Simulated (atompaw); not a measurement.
# PBE PAW (atompaw) dataset for Cr, non-relativistic all-electron reference.

The input file (atompaw 4.2.0.5):

```
Cr 24
GGA-PBE loggrid 1500 logderivrange -2 5 176
4 4 3 0 0 0
4 0 0.5
4 1 0.5
3 2 5
0 0 0
c
c
c
v
c
c
v
v
2
2.80 2.50 2.30 1.45
y
3.35
n
y
1.3
n
y
4.1
n
custom rrkj gramschmidtortho sinc
bessel
2.80
2.80
2.80
2.80
1.65
1.65
PWSCFOUT
UPFDX 0.0125d0 UPFXMIN -7.d0 UPFZMESH 24.d0
END
```

Command:

```bash
atompaw < Cr.input > Cr.log
```

Output (summary file):

```
Completed calculations for Cr (AE)

 Exchange-correlation type: GGA, Perdew-Burke-Ernzerhof

 Radial integration grid is logarithmic
 r0 =   3.4351539E-04 h =   8.2443693E-03   n =      1500 rmax =   8.0000000E+01

 Non-relativistic calculation

 AEatom converged in  37 iterations
   nz     =  24.00
   delta  =       3.959182401624E-17

 All Electron Orbital energies:
  n  l      occupancy      energy
  1  0      2.0000000E+00 -4.2884632E+02
  2  0      2.0000000E+00 -4.8395145E+01
  3  0      2.0000000E+00 -5.3824156E+00
  4  0      5.0000000E-01 -3.2385329E-01
  2  1      6.0000000E+00 -4.1131210E+01
  3  1      6.0000000E+00 -3.3684243E+00
  4  1      5.0000000E-01 -1.0117364E-01
  3  2      5.0000000E+00 -2.7178412E-01

 Total energy
   Total                    :    -2087.95202890802830

 ---
 Completed calculations for Cr (SC)

 Exchange-correlation type: GGA, Perdew-Burke-Ernzerhof

 Radial integration grid is logarithmic
 r0 =   3.4351539E-04 h =   8.2443693E-03   n =      1500 rmax =   8.0000000E+01

 Non-relativistic calculation

 SCatom converged in   1 iterations
   nz     =  24.00
   delta  =       4.758386107597E-17

 Valence Electron Orbital energies:
  n  l      occupancy      energy
   4  0      5.0000000E-01 -3.2385329E-01
   4  1      5.0000000E-01 -1.0117364E-01
   3  2      5.0000000E+00 -2.7178412E-01

 Total energy
   Total                    :    -2087.95202890668725
   Valence                  :     -108.44270430800506

 PAW parameters:
       lmax =            2
         rc =    2.8142475833923393
        irc =         1094
   rc_shape =    2.5074312765662286
    rc_vloc =    2.3089742237199467
    rc_core =    1.4550370874282961
   Vloc: truncated form - Vps(r)=A.sin(qr)/r for r<rc
   Projector type: RRKJ pseudization + Gram-Schmidt ortho.
   Sinc^2 compensation charge shape zeroed at   2.5074E+00

 Number of basis functions     6
 No.   n  nodes  l      Energy         Cp coeff         Occ
  1    4    3    0   -0.3238533E+00  0.1000000E+01  0.5000000E+00
  2  999    4    0    0.3350000E+01  0.2822143E+00  0.0000000E+00
  3    4    2    1   -0.1011736E+00  0.1000000E+01  0.5000000E+00
  4  999    3    1    0.1300000E+01  0.6626394E-01  0.0000000E+00
  5    3    0    2   -0.2717841E+00  0.1000000E+01  0.5000000E+01
  6  999    1    2    0.4100000E+01  0.2575679E+01  0.0000000E+00

 Eigenvalues of overlap operator (in the basis of projectors):
    1        2.34027648E-01
    2        5.41677296E-01
    3        1.64950869E+00
    4        9.26092761E+00
    5        1.72391457E+01
    6        3.32587875E+01

 Orbital leakage outside PAW augmentation regions
   orb  is_core?  %out_of_sphere
   1 0    T           0.00
   2 0    T          -0.00
   3 0    T           0.02
   4 0    F          63.25
   2 1    T           0.00
   3 1    T           0.12
   4 1    F          87.49
   3 2    F           9.05

 Summary of PAW energies
   Total valence energy     :   -108.44270428193603
   Smooth energy            :      7.49309851548671
   One center               :   -115.93580279742274
   Smooth kinetic           :     15.92790190010654
   Vloc energy              :      1.40172355399578
   Smooth exch-corr         :    -10.52511581096033
   One-center xc            :    -85.99458604691930
```

The run took about 1.4 s on one core of a shared server CPU.
